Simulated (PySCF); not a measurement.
C6H11FN2Si.
Geometry (GFN2-xTB, Å), atoms numbered from 1 in this order:
```
atom  x, y, z in Å
C1    -2.1896    0.5830    0.0729
C2    -1.0500   -0.4325    0.0491
C3    -1.3437   -1.5791   -0.9150
N4     0.1709    0.2280   -0.3524
N5     0.2335    0.8002   -1.5501
C6     1.4470    1.3094   -1.6240
F7     1.8528    1.9632   -2.7115
C8     2.1863    1.0702   -0.4670
C9     1.3191    0.3569    0.3492
Si10   1.6186   -0.3117    2.0722
H11   -2.3119    1.0119   -0.9181
H12   -1.9689    1.3842    0.7743
H13   -3.1163    0.1017    0.3722
H14   -0.8820   -0.8273    1.0572
H15   -2.2607   -2.0858   -0.6287
H16   -1.4522   -1.1852   -1.9219
H17   -0.5278   -2.2982   -0.9081
H18    3.1920    1.3668   -0.2569
H19    1.4493   -1.7684    2.0538
H20    0.6453    0.2859    2.9924
H21    2.9794    0.0437    2.4599
```

Computed at PBE0/pcSseg-1 (PySCF, non-relativistic), with Q(14N) = 0.02044 b: N4, 14N (I = 1): χzz = -3.418 MHz, η = 0.530; N5, 14N (I = 1): χzz = -4.410 MHz, η = 0.816.

Task: Where would the pure quadrupole (NQR) lines of 14N at N4 fall for the rigid, isolated species?

Result: From ν± = (3/4)|χ|(1 ± η/3) and ν0 = |χ|η/2: ν+ 3.016 MHz, ν− 2.110 MHz, ν0 0.906 MHz (pyrrole-type nitrogen).

Task: Find the zero-field quadrupole resonance frequencies of 14N at N5.

Result: From ν± = (3/4)|χ|(1 ± η/3) and ν0 = |χ|η/2: ν+ 4.207 MHz, ν− 2.408 MHz, ν0 1.799 MHz (pyridine-type nitrogen).

In a crystal, neighbours and librations shift these lines. GFN2-xTB bond lengths can be off by several hundredths of an ångström, more for odd bonds, and the gradients follow them. A larger basis could move these couplings by a tenth or more.

One conformer stands for the species.

Time and hardware: the PBE0/pcSseg-1 NMR shielding run behind this (21 atoms in its input) took 55 s of wall time on one thread of Arm Neoverse V1, with a peak memory of 1.1 GiB. The host was shared, so the time is rough.
